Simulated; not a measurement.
Reactions of CH$_{4}$BBrO, SMILES `OCBBr`.

Gas-phase electronic energies from the program, PBE0-D4/def2-TZVP geometries. CCSD(T)/CBS is the MP2 limit (def2-TZVPP, def2-QZVPP) plus CCSD(T) − MP2 in def2-TZVPP, frozen cores. This one scheme is used for every species, atoms too. Open shells (•) are unrestricted, without spin–orbit coupling. Spin–orbit coupling would lower the free atoms: a little for B, C, O; clearly for Br. Bonds to Br are less sure, by a few kJ/mol each and by 10 to 20 or more in all where they break to atoms, as the def2 sets lack core-valence functions. Scalar relativity is left out up to krypton. One conformer a species, not always the lowest. Close contacts that the SMILES don't draw, and that count in the energies: O···B 1.68 Å in `BCO`; B···O 1.69 Å in `OCBBCl`.

Order these by ΔE at CCSD(T)/CBS, lowest first. (Estimate.)
A. `OCBBr` + `[F][AlH][F]` → `OCBF` + `[F][AlH][Br]`
B. `OCBBr` + `[AlH3]` → `OC[BH][AlH2]` + HBr
C. `OCBBr` + `CB(C)C=O` → `O=CBBr` + `CB(C)CO`
D. `OCBBr` + `[SiH3][SiH2]BCl` → `OCBBCl` + `[SiH3][SiH2]Br`
E. `OCBBr` + H₂ → `BCO` + HBr
F. `OCBBr` → B• + Br• + C• + 4 H• + O•
G. `OCBBr` + `COB(O)S` → `OBCO` + `COB(S)Br`
H. `OCBBr` + HBr → `BrBBr` + CH₃OH

H (-70.2 kJ/mol), A (-23.8 kJ/mol), G (-6.3 kJ/mol), D (+6.4 kJ/mol), C (+16.4 kJ/mol), E (+79.6 kJ/mol), B (+127.8 kJ/mol), F (+2871.8 kJ/mol).

Largest T1 diagnostic: 0.014, for `O=CBBr`.

Wall-clock times of runs on species here (2 to 14 atoms): PBE0-D4/def2-TZVPP single point (20 runs), 0.05 to 8.5 s each; PBE0-D4/def2-TZVP vibrational analysis (16 runs), 0.15 s to 4.7 min each. They ran on 2 to 4 threads of various AMD EPYC, Arm Neoverse and Intel Xeon processors (where recorded). Some hosts were shared, and the program was a development build.
